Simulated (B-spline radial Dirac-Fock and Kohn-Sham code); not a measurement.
# Magnetic form factor of the 5f shell of Es⁶⁺

System: Es⁶⁺, configuration [Rn] 5f7.

Method: Dirac-Fock densities. Computed with a radial atomic solver. ⟨j_K⟩ is the integral of the 5f radial density with the spherical Bessel function j_K(4πsr), s = sin θ/λ.

Hund's rules give S = 7/2, L = 0, J = 7/2 for 5f7, so g = 2.000, and the dipole approximation is F = ⟨j0⟩ + C₂⟨j2⟩ with C₂ = (2 − g)/g = 0.000.

```
s (Å⁻¹)     ⟨j0⟩     ⟨j2⟩    ⟨j4⟩    ⟨j6⟩  F (dipole)
      0   1.0000   0.0000  0.0000  0.0000      1.0000
   0.09   0.9349   0.0257  0.0003  0.0000      0.9349
   0.11   0.9043   0.0374  0.0006  0.0000      0.9043
   0.13   0.8690   0.0508  0.0012  0.0000      0.8690
   0.17   0.7866   0.0809  0.0032  0.0001      0.7866
    0.2   0.7174   0.1050  0.0057  0.0002      0.7174
   0.25   0.5949   0.1444  0.0122  0.0007      0.5949
   0.31   0.4485   0.1845  0.0240  0.0021      0.4485
   0.39   0.2756   0.2178  0.0451  0.0060      0.2756
   0.48   0.1299   0.2243  0.0714  0.0139      0.1299
   0.59   0.0246   0.1973  0.0986  0.0278      0.0246
   0.73  -0.0232   0.1369  0.1154  0.0476     -0.0232
   0.91  -0.0149   0.0628  0.1077  0.0667     -0.0149
   1.13   0.0155   0.0105  0.0744  0.0725      0.0155
   1.39   0.0313  -0.0053  0.0342  0.0596      0.0313
```

Radial moments of the shell: ⟨r²⟩ = 1.129, ⟨r⁴⟩ = 2.178, ⟨r⁶⟩ = 6.690 in powers of bohr.
